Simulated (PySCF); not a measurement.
Gas-phase equilibrium of 1 mol NH3, 49 mol H2 at 1800 K and 0.00100 bar, among 8 species (NH, N2, H, H2, N2H2, N, NH3, NH2). Only gases are allowed; each row takes one source of thermochemistry for all species, and Cantera finds the minimum.

Computed with PySCF and rigid-rotor harmonic-oscillator thermochemistry at 1 bar. 'Table' is the NASA 1993 thermochemical table (part measured, part estimated). † marks an energy on the PBE0/def2-TZVP geometry and frequencies; other levels use their own. MP2 freezes the core. Open shells (unrestricted) among the columns below: NH (multiplicity 3), H (multiplicity 2), N (multiplicity 4); the rest are closed-shell singlets. MP2 isn't extrapolated to the basis-set limit. The harmonic model lacks anharmonicity and excited electronic states, which grow with temperature; levels with a mode under 35 cm⁻¹ are left out. The table's entry may be an old estimate for NH (not checked at source).

Molecules larger than those listed are left out. Table species left out: N2H4.

Mole fractions:

| thermochemistry | x H2 | x H | x N2 | x N | x NH |
|---|---|---|---|---|---|
| table | 0.98 | 0.011 | 0.0097 | 1.1e-10 | 4.7e-11 |
| HF/def2-TZVP† | 0.63 | 0.36 | 0.0076 | 0.00076 | 8.9e-7 |
| M06-2X/def2-TZVP† | 0.98 | 0.014 | 0.0097 | 1.5e-10 | 5.3e-11 |
| MP2/def2-TZVPP† | 0.96 | 0.027 | 0.0097 | 1.2e-10 | 1.6e-11 |
| PBE/def2-SVP | 0.96 | 0.029 | 0.0097 | 1.4e-11 | 3.1e-11 |
| LDA/def2-TZVP† | 0.98 | 0.0072 | 0.0098 | <1e-12 | 2.9e-12 |
| ωB97M-V/def2-TZVP† | 0.98 | 0.014 | 0.0097 | 9.4e-11 | 5.5e-11 |
The most sensitive of these is N: it spans a factor of 10^8.9 over these rows; at this temperature one factor of ten is RT ln 10 = 34 kJ/mol.
